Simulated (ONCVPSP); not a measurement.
What one change does to a pseudopotential (uranium, ONCV)

uranium (U), optimised norm-conserving Vanderbilt (ONCV), made with ONCVPSP 4.0.1 (PBEsol, scalar-relativistic). Core [Xe] 4f14 5d10, reference 5f3 6s2 6p6 6d1 7s1.75 (charge +0.25). Waves: 6s+7s: rc 2.70 bohr, ncon 5, nbas 8, qcut 5.8 1/bohr, 2 projectors; 6p: rc 3.00 bohr, ncon 4, nbas 7, qcut 4.3 1/bohr, 2 projectors, debl 1 Ha; 6d: rc 4.00 bohr, ncon 3, nbas 8, qcut 4.8 1/bohr, 2 projectors, debl 1.4 Ha; 5f: rc 1.80 bohr, ncon 4, nbas 8, qcut 11.4 1/bohr, local. Local part: the f channel. Core correction: Teter function, fcfact 2.25, rcfact 1.7.

Change: d: rc 4.8.

Cutoffs: the cutoffs (Ha) at which the residual kinetic energy of the hardest occupied pseudo-wave falls to 1 and 0.1 mHa per electron; they do not see the model core or the augmentation charge, which bear on the density cutoff. Errors are all-electron minus pseudo energies relative to the spin-unpolarised reference configuration.

Problem. How do hardness, ghosts and transferability respond?

Solution. The potential gets neither clearly harder nor softer (42 Ha and 48 Ha → 42 Ha and 48 Ha); both files keep a bound ghost (p, s); the lowest positive-energy flag moves from d at 59.0 eV to none; of the 4 tests that both files solve, the error grows in 1 and shrinks in 0 by more than 15 % and 0.3 meV (median size 9.7 → 11.2 meV).

| quantity | base | changed |
| --- | --- | --- |
| cutoff, loose | 42 Ha | 42 Ha |
| cutoff, tight | 48 Ha | 48 Ha |
| loose cutoff by channel | s 11 Ha, p 4.9 Ha, d 4.8 Ha, f 42 Ha | s 11 Ha, p 4.9 Ha, d 4.4 Ha, f 42 Ha |
| bound ghosts | s, p | s, p |
| GHOST(+) flags under 300 eV | d at 59.0 eV | none |
| error for 5f3 6s2 6p6 6d1 7s2, meV [ΔE -1.22 eV] | +0.7 | +0.7 |
| error for 5f3 6s2 6p6 6d1 7s1, meV [ΔE 5.53 eV] | -3.7 | -3.9 |
| error for 5f3 6s2 6p6 6d1 7s0, meV [ΔE 17.56 eV] | -16 | -18 |
| error for 5f2 6s2 6p6 6d2 7s1, meV [ΔE 8.15 eV] | -103 | -133 |
| s: phases at 2.74 bohr within 0.05 rad from the reference energy up to (Ha; the scan ends near 5) | 3.3 | 3.3 |
| p: phases at 3.05 bohr within 0.05 rad from the reference energy up to (Ha; the scan ends near 5) | 3.1 | 3.1 |
| f: phases at 1.82 bohr within 0.05 rad from the reference energy up to (Ha; the scan ends near 5) | 1.7 | 1.7 |
| rms error of d²Exc/dni dnj with the model core, mHa | 1.72 | 1.72 |

 A true bound ghost makes a file unfit for plane-wave use even where its test errors are small: the radial tests pick states by their node count and pass the ghost by.

The phases are scanned on a grid, which can step over a narrow ghost, so a range of agreement may be shorter than given.

Timing: of two timed runs behind this, the shorter took 7 s of wall time and the longer 7.2 s, on one thread (processor not recorded).
